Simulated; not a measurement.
Total energies of InH2(nPr) (C₃H₉In) from the program at PBE0-D4/def2-TZVP, gas phase (1 Eh = 27.2114 eV = 2625.5 kJ/mol). The reference geometry is relaxed at PBE0-D4/def2-SVP.

| state | geometry | energy (Eh) |
| --- | --- | --- |
| charge 0 singlet | reference | -309.72920 |
| charge 1 doublet | reference | -309.39976 |
| free In atom (doublet) | – | -190.11398 |
| free H atom (doublet) | – | -0.50104 |
| free C atom (triplet) | – | -37.80537 |

In the def2 sets In takes a core potential; there is no spin–orbit coupling.

(1) Work out the vertical ionisation energy to the doublet.

(2) What is the binding energy per atom against free atoms?

(1) E(charge 1 doublet) − E(charge 0 singlet) = -309.39976 − (-309.72920) = 0.32944 Eh = 8.96 eV. For comparison, −ε of the highest occupied level is 7.08 eV at this level, 1.88 eV less.

(2) Atoms: 1 × (-190.11398) + 9 × (-0.50104) + 3 × (-37.80537) = -308.03945 Eh. Binding: -308.03945 − (-309.72920) = 1.68975 Eh = 45.98 eV, or 3.54 eV for each of 13 atoms (no zero-point energy, no counterpoise term).

Of two timed runs behind this (PBE0-D4/def2-TZVP single point; inputs of 13 atoms), the shorter took 3.5 s of wall time and the longer 4.4 s, on 4 threads of Arm Neoverse V2. The hosts were shared, so the times are rough. The program was a development build.
